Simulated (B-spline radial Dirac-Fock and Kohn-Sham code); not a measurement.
# Dipole and non-dipole photoemission parameters of Lv 4p3/2

System: the Lv atom, [Rn] 5f14 6d10 7s2 7p4 (predicted ground configuration); threshold 2296.0 eV (orbital energy of the model). Level of theory: Dirac-Hartree-Slater photoionisation with a Latter tail; cross sections with all multipoles, angular parameters from the dipole term and its interference with E2; a radial atomic solver.

Input of the calculation (task.json; shells as n, l, electrons):

```json
{"items": [{
  "Z": 116,
  "q": 0,
  "cfg": [[1, 0, 2], [2, 0, 2], [2, 1, 6], [3, 0, 2], [3, 1, 6], [3, 2, 10], [4, 0, 2], [4, 1, 6], [4, 2, 10], [4, 3, 14], [5, 0, 2], [5, 1, 6], [5, 2, 10], [5, 3, 14], [6, 0, 2], [6, 1, 6], [6, 2, 10], [7, 0, 2], [7, 1, 4]],
  "A": 293,
  "rrms": 6.1226,
  "do": "xps",
  "hv": [70.8, 79.0, 79.8, 103.0, 133.0, 143.0, 150, 200, 300, 504.0, 516.0, 738.0, 800, 1000, 1200.0, 1320.0, 1486.9, 1720.0, 1740.0, 2580.0, 2590.0, 2610.0, 2630.0, 3590.0, 4760.0, 6160.0, 7110.0, 9251.7, 15000]
}]}
```

Run with: `python xray2_run.py task.json out`

For linearly polarised light dσ/dΩ = σ/(4π) [1 + β P₂(cos θ) + (δ + γ cos²θ) sin θ cos φ], with θ from the polarisation vector and φ the angle between the beam and the projection of the electron momentum on the plane normal to the polarisation.

```tsv
hν (eV)	σ (kb)	β	γ	δ
2580	71.3	-0.059	0.002	0.239
2590	70.9	-0.044	0.016	0.235
2610	70.2	-0.015	0.044	0.228
2630	?	?	?	?
3590	45.1	0.694	0.466	0.057
4760	29.0	1.015	0.364	0.002
6160	18.7	1.218	0.183	-0.011
7110	14.4	1.308	0.089	-0.009
9251.7	8.66	1.443	-0.022	0.005
15000	3.21	1.621	0.106	0.047
```

Q: Give the values at 2630 eV.

A: σ = 69.5 kb, β = 0.013, γ = 0.069, δ = 0.222.
